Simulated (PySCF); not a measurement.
States of one metal complex from SC-NEVPT2 in the d shell, PySCF, above the ground state:

| 2S+1 | degeneracy | energy / cm⁻¹ | f (electric dipole) |
| --- | --- | --- | --- |
| 4 | 1 | 0 | – |
| 4 | 2 | 358 | 0 |
| 4 | 1 | 5410 | 0 |
| 4 | 2 | 6695 | 0 |
| 2 | 1 | 12652 | – |
| 4 | 1 | 13365 | 0 |
| 2 | 1 | 14952 | – |
| 2 | 2 | 18290 | – |
| 2 | 1 | 18517 | – |
| 2 | 2 | 19370 | – |
| 2 | 1 | 19933 | – |
| 4 | 2 | 20080 | 0 |

Which of these complexes, all computed at model or optimised geometries, gave the data?
A. [Cr(CN)5]2- (d3, square pyramidal)
B. [MoF6]3- (d3, octahedral)
C. [MoI4]- (d3, tetrahedral)
D. [CoF6]4- (d7, octahedral)

D. [CoF6]4- (d7, octahedral) has 4A2g (from 4T1g), then 4Eg (from 4T1g) at 358, 4B2g (from 4T2g) at 5410 cm⁻¹ (NEVPT2). The others: [MoF6]3- (d3, octahedral) has 4A2g, then 2Eg at 12761, 2T1g at 13178 cm⁻¹ (NEVPT2); [MoI4]- (d3, tetrahedral) has 4T1, then 2E at 1747, 4T2 at 8209 cm⁻¹ (NEVPT2); [Cr(CN)5]2- (d3, square pyramidal) has 4B1, then 2A1 at 15890, 2B1 at 16187 cm⁻¹ (NEVPT2).

The d shell alone is too small an active space for [Cr(CN)5]2- (an active orbital has only 0.69 squared overlap with the free ion's shell): its levels, fitted parameters, g values and moments show what this model gives and aren't sound predictions.

On [CoF6]4-: No frequencies were computed for the optimised geometry. NEVPT2 lifts 4B2g (from 4T2g) from 4256 to 5410 cm⁻¹; on the d shell alone it tends to overshoot states that fill the eg-type orbitals.

Time and hardware: 4 timed runs behind this (inputs of 5 to 11 atoms) needed 12 to 82 s of wall time each, on one thread of various Arm Neoverse and Intel Xeon processors. The hosts were shared with other jobs.
